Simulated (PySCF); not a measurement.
Compound: C6H12OP (charge +1).
SMILES with atom numbers: `[CH3:1][PH+:2]1[CH2:3][CH2:4][C:5](=[O:6])[CH2:7][CH2:8]1` (hydrogens: H9, H10, H11 on C1; H12 on P2; H13, H14 on C3; H15, H16 on C4; H17, H18 on C7; H19, H20 on C8)

The calculation used PySCF 2.14.0, density-fitted response routines, TDDFT wB97X-D/def2-SVPD, vertical, gas phase, core orbitals frozen in the response. Isolated species at its PBE0-D3(BJ)/def2-SVP geometry (one conformer only).

What does the calculation give for the low-lying excited states?

| state | E (eV) | E (kJ/mol) | λ (nm) | f | \|μ\| (D) | symmetry | main configurations (H = HOMO, L = LUMO) |
| --- | --- | --- | --- | --- | --- | --- | --- |
| S1 | 4.24 | 409 | 292.6 | 0.0001 | 0.09 | – | H→L (81%), H→L+3 (13%) |
| S2 | 7.18 | 693 | 172.7 | 0.0026 | 0.31 | A″ | H→L+1 (84%), H→L+4 (8%) |
| S3 | 7.47 | 721 | 166.0 | 0.0001 | 0.07 | – | H→L+2 (97%) |
| S4 | 7.52 | 726 | 164.9 | 0.0001 | 0.06 | – | H→L+3 (77%), H→L (14%) |
| S5 | 8.09 | 780 | 153.3 | 0.0000 | 0.01 | – | H-1→L (69%), H→L+4 (10%) |
| S6 | 8.14 | 786 | 152.3 | 0.0050 | 0.40 | A″ | H→L+4 (50%), H-1→L (15%), H→L+8 (15%) |
| S7 | 8.30 | 801 | 149.4 | 0.0076 | 0.49 | A″ | H→L+5 (38%), H→L+7 (30%), H→L+4 (11%) |
| S8 | 8.54 | 824 | 145.1 | 0.018 | 0.75 | A′ | H-3→L (54%), H-2→L (19%), H-6→L (11%) |
| S9 | 8.63 | 832 | 143.7 | 0.0037 | 0.34 | A″ | H→L+5 (47%), H→L+7 (34%) |
| S10 | 8.69 | 838 | 142.7 | 0.077 | 1.53 | A′ | H→L+6 (64%), H→L+11 (11%), H-2→L (10%) |

Triplets (Tamm–Dancoff): T1 3.67 eV, H→L (79%), H→L+3 (14%); T2 6.00 eV, H-2→L (67%), H-2→L+3 (13%); T3 7.12 eV, H→L+1 (83%), H→L+4 (8%); T4 7.43 eV, H→L+2 (95%).

The lowest singlet comes at 293 nm (409 kJ/mol) in the ultraviolet; it is dark (f under 0.0005); its leading configuration is HOMO→LUMO (81%). The most intense listed level is S10 at 8.69 eV (143 nm, f = 0.077), 4.45 eV above S1. It is the last of those listed, so stronger ones may follow. Löwdin shares by element: HOMO oxygen 60%, carbon 32% or more; LUMO carbon 31% or more, oxygen 24%, phosphorus 8% (atoms not listed hold the other 37%). Weighted by f, the mean energy of these states is 8.57 eV. The listed states span 4.45 eV, and the widest gap between neighbours is 2.94 eV (S1 to S2). Of the 10 states listed, 2 reach f = 0.01 and 4 stay under 0.0005. The vertical ionisation energy (ΔSCF) is 13.42 eV, 4.73 eV above S10. Symmetry labels in Cs follow from the direction of the transition dipole and are given only for states with f of 0.002 or more. Singlets were solved by full linear response, triplets in the Tamm–Dancoff approximation.

Run time: the TDDFT wB97X-D/def2-SVPD run behind this (20 atoms in its input) took 4.1 min of wall time on one thread of Arm Neoverse V1, with a peak memory of 1.2 GiB. The host was shared with other jobs.
